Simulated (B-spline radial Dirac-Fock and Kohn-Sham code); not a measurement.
The N4-O23O23 Auger spectrum of Pa⁴⁺

System: the Pa⁴⁺ ion in the configuration [Rn] 5f1.

The computed values come from a B-spline atomic structure program: Dirac-Fock energy differences between relaxed states, corrected for Breit and QED terms. The two-hole levels come from diagonalising the Coulomb interaction among the jj configurations; intensities are independent-particle Coulomb rates. Kinetic energies are from the vacuum level. The model has no electron correlation. Open outer shells are spectators and are not coupled to the holes.

| kinetic energy (eV) | J | leading jj holes (weight) | leading LS term (weight) | intensity (%) |
| --- | --- | --- | --- | --- |
| 185.0 | 0 | O2O2 (1.00) | ³P0 (0.62) | 12.2 |
| 237.0 | 2 | O2O3 (1.00) | ¹D2 (0.70) | 66.1 |
| 239.8 | 1 | O2O3 (1.00) | ³P1 (1.00) | 1.0 |
| 284.2 | 0 | O3O3 (1.00) | ¹S0 (0.62) | 0.6 |
| 289.4 | 2 | O3O3 (1.00) | ³P2 (0.70) | 20.2 |

The strongest line, by its leading LS label ¹D2, lies at 237.0 eV. The mean weight of the leading component is 1.00 in jj and 0.73 in LS coupling, so jj labels describe these levels better.
